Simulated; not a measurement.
Frontier orbitals of C₂H₈N₂Si (`CN(C)[Si]N`).

Total charge 0; spin multiplicity 1. The geometry is a stationary point of PBE0-D4/def2-TZVP. It is one conformer, not always the lowest. Basis def2-TZVPP.

Orbital energies of one run (eV). Highest occupied ones, from the top: -5.25, -5.45, -6.96, -8.75, -9.05, -9.55, -10.73, -11.27, -11.47, -12.32, -12.84, -15.46, -17.58, -20.82. Empty: -1.25, -0.14, 0.27, 1.21, 1.34, 1.58.

(1) Which functional gave them?
A. LDA (SPW92)
B. HSE06 (plane-wave form)
C. B3LYP
D. r2SCANh

## Answers

(1) A. HOMO energies: LDA (SPW92) -5.25, B3LYP -6.07, r2SCANh -5.76, HSE06 -5.85 eV.

B3LYP here is the variant with VWN-RPA as its local correlation; programs differ in this.

Wall-clock time of a run on this molecule: PBE0-D4/def2-TZVP vibrational analysis, 3.4 min. It ran on 4 threads of Arm Neoverse V1. Shared host; development build.
